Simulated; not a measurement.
Results of a calculation; reference values are marked as such.
Problem. Coherent X-ray form factor from a spherical all-electron density. Level of theory: scalar-relativistic Kohn-Sham, SCAN, spin-polarised, spherical densities, finite nucleus; meta-GGA in the generalised Kohn-Sham scheme; Fermi nuclear charge, rms radius of each element as measured or else 0.836 A^(1/3) + 0.57 fm (a radial shooting solver on a logarithmic mesh with Libxc functionals).

sin(theta)/lambda (1/angstrom),f0 (electrons)
0.05,77.573
0.1,76.326
0.15,74.347
0.2,71.773
0.25,68.767
0.3,65.496
0.4,58.767
0.5,52.507
0.6,47.131
0.8,38.934
1,32.884
1.25,26.820
1.5,22.057
2,16.268

The species is in the configuration that NIST lists as its ground one. Which atom or ion scatters so?

Solution. The francium ion Fr9+, [Xe] 4f14 5d10. Extrapolating in s^2 from the first two rows gives f0(0) = 78.0, near the electron count 78; among species with that count, the fall with angle is slower the higher Z, and the table is that of Z = 87; from so few rows the species is fixed only to a neighbour or two.

The run behind this took 0.34 s of wall time on one thread (processor not recorded).
